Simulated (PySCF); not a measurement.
O2S2, SMILES O=[S][S]=O (connectivity only; charge and spin as stated), neutral, multiplicity 1. Heavy atoms are numbered as in [O:1]=[S:2][S:3]=[O:4].

Geometry: PBE0-D3(BJ)/def2-SVP. The values are those of a single conformer.

All values below come from PBE/def2-TZVPD run with PySCF.

Mulliken values depend strongly on the basis, most of all with diffuse functions as here. ESP charges are fitted to the potential on shells at 1.4 to 2.0 van der Waals radii. Atomic charges (e), one atom of each kind:

```csv
atom,IAO,meta-Löwdin,ESP fit,Mulliken
O1,-0.72,-0.63,?,-0.33
S2,0.72,0.63,?,0.33
```

Question: Fill in the missing entries. (Estimate from the structure and the level; the computed values follow.)

Answer: 
- O1, ESP fit: -0.23
- S2, ESP fit: 0.23
